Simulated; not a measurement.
Bk2+, configuration [Rn] 5f(5/2: 6, 7/2: 2) 6d(3/2: 1, 5/2: 0) (not the ground configuration).

Calculated with a radial shooting solver on a logarithmic mesh with Libxc functionals: Dirac Kohn-Sham, PBE, spin-unpolarised, spherical densities, finite nucleus; Fermi nuclear charge, rms radius 5.82 fm (estimated from 0.836 A^(1/3) + 0.57 fm).

Energy parts (hartree):
total: -32198.3571
kinetic: 40598.5293
electron-nucleus: -84128.4859
Hartree: 11859.7587
exchange-correlation: -528.1592

Orbitals (lengths in bohr, moments of r in powers of bohr; <r^-3> diverges for s and p1/2):
[
 {"orbital": "1s1/2", "occ.": "2", "eigenvalue (hartree)": "-4840.503", "<r^-3>": "-"},
 {"orbital": "2s1/2", "occ.": "2", "eigenvalue (hartree)": "-923.2211", "<r^-3>": "-"},
 {"orbital": "2p1/2", "occ.": "2", "eigenvalue (hartree)": "-893.0998", "<r^-3>": "-"},
 {"orbital": "2p3/2", "occ.": "4", "eigenvalue (hartree)": "-709.4986", "<r^-3>": "42910"},
 {"orbital": "3s1/2", "occ.": "2", "eigenvalue (hartree)": "-237.4433", "<r^-3>": "-"},
 {"orbital": "3p1/2", "occ.": "2", "eigenvalue (hartree)": "-223.4252", "<r^-3>": "-"},
 {"orbital": "3p3/2", "occ.": "4", "eigenvalue (hartree)": "-180.5367", "<r^-3>": "10890"},
 {"orbital": "3d3/2", "occ.": "4", "eigenvalue (hartree)": "-158.2963", "<r^-3>": "1949"},
 {"orbital": "3d5/2", "occ.": "6", "eigenvalue (hartree)": "-149.8682", "<r^-3>": "1452"},
 {"orbital": "4s1/2", "occ.": "2", "eigenvalue (hartree)": "-62.80150", "<r^-3>": "-"},
 {"orbital": "4p1/2", "occ.": "2", "eigenvalue (hartree)": "-56.32407", "<r^-3>": "-"},
 {"orbital": "4p3/2", "occ.": "4", "eigenvalue (hartree)": "-44.84568", "<r^-3>": "2961"},
 {"orbital": "4d3/2", "occ.": "4", "eigenvalue (hartree)": "-34.54625", "<r^-3>": "503.0"},
 {"orbital": "4d5/2", "occ.": "6", "eigenvalue (hartree)": "-32.47563", "<r^-3>": "363.8"},
 {"orbital": "4f5/2", "occ.": "6", "eigenvalue (hartree)": "-18.91142", "<r^-3>": "92.82"},
 {"orbital": "4f7/2", "occ.": "8", "eigenvalue (hartree)": "-18.34806", "<r^-3>": "86.23"},
 {"orbital": "5s1/2", "occ.": "2", "eigenvalue (hartree)": "-14.74424", "<r^-3>": "-"},
 {"orbital": "5p1/2", "occ.": "2", "eigenvalue (hartree)": "-12.11859", "<r^-3>": "-"},
 {"orbital": "5p3/2", "occ.": "4", "eigenvalue (hartree)": "-9.23138", "<r^-3>": "741.1"},
 {"orbital": "5d3/2", "occ.": "4", "eigenvalue (hartree)": "-5.37094", "<r^-3>": "106.8"},
 {"orbital": "5d5/2", "occ.": "6", "eigenvalue (hartree)": "-4.94002", "<r^-3>": "75.92"},
 {"orbital": "6s1/2", "occ.": "2", "eigenvalue (hartree)": "-2.61684", "<r^-3>": "-"},
 {"orbital": "6p1/2", "occ.": "2", "eigenvalue (hartree)": "-1.83621", "<r^-3>": "-"},
 {"orbital": "6p3/2", "occ.": "4", "eigenvalue (hartree)": "-1.37004", "<r^-3>": "112.4"},
 {"orbital": "5f5/2", "occ.": "6", "eigenvalue (hartree)": "-0.80180", "<r^-3>": "9.895"},
 {"orbital": "5f7/2", "occ.": "2", "eigenvalue (hartree)": "-0.74491", "<r^-3>": "8.900"},
 {"orbital": "6d3/2", "occ.": "1", "eigenvalue (hartree)": "-0.54784", "<r^-3>": "7.864"},
 {"orbital": "6d5/2", "occ.": "0", "eigenvalue (hartree)": "-0.51715", "<r^-3>": "5.322"}
]

The highest occupied level is 6d3/2 at -14.908 eV. Summed over all electrons, <r^2> = 58.10 bohr^2, which gives a Langevin (diamagnetic) susceptibility term of -46 x 10^-6 cm^3/mol. The electron density at the nucleus is 9.453e+06 e/bohr^3.

The calculation behind this took 0.25 s of wall time on one thread (processor not recorded).
